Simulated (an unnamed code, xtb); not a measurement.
**Ligand exchange: C2H5Br + NaI → C2H5I + NaBr**

Species: C2H5Br (bromoethane) `CCBr`, singlet; NaI (Sodium Iodide), singlet; C2H5I `CCI`, singlet; NaBr, singlet. The partners trade Br for I: C–Br and Na–I bonds give way to C–I and Na–Br.

Shapes, held fixed at every level: PBE0-D4/def2-TZVP. Programs: unnamed code, xtb 6.7.1. The zero-point and thermal change to 298 K, harmonic and unscaled (PBE0-D4/def2-TZVP), is -1.0 kJ/mol.

Problem. Estimate ΔH(298 K) of this reaction.

Solution. The highest level, CCSD(T)/def2-TZVPP, gives ΔH(298 K) = +0.7 kJ/mol; the levels span -0.3 to +10.8. That is about zero within the method's error. They disagree on the sign: 8 of 9 are positive. The column of differences is taken from that level and isn't an error. No measured value is set beside it here. For atoms past krypton def2 sets carry core potentials with scalar relativity. Relativity is left out for Br unless named. Correlated rows may include outer-core shells of Br, I, Na, which these sets cover unevenly. Core time is wall time times threads, on shared x86 and Arm servers, and rough.

```tsv
level	kind	ΔH(298 K) (kJ/mol)	less CCSD(T)/def2-TZVPP	core time (sum over the molecules)
GFN2-xTB	semi-empirical	-0.3	-1.0	–
HF/def2-TZVPP	Hartree–Fock	+10.8	+10.1	–
SPW92/def2-TZVPP	LDA	+3.8	+3.1	7.2 s
r2SCAN-D4/def2-TZVPP	meta-GGA	+1.8	+1.1	26 s
B3LYP-D4/def2-TZVPP	global hybrid	+0.1	-0.6	20 s
PBE0-D4/def2-TZVPP	global hybrid	+3.8	+3.1	16 s
wB97M-V/def2-TZVPP	range-separated hybrid	+3.2	+2.5	61 s
wB97X-V/def2-TZVPP	range-separated hybrid	+3.6	+2.9	42 s
CCSD(T)/def2-TZVPP	coupled cluster or CI	+0.7	0.0	3.8 min
```

Time and hardware: 1 to 4 threads of various AMD EPYC, Arm Neoverse and Intel Xeon processors (where recorded). PBE0-D4/def2-TZVP vibrational analysis in the unnamed code (4 runs, 2 to 8 atoms), 8.5 to 60 s each on 2 to 4 threads. Each time covers all that its run computed. Some hosts were shared, and the unnamed code was a development build.
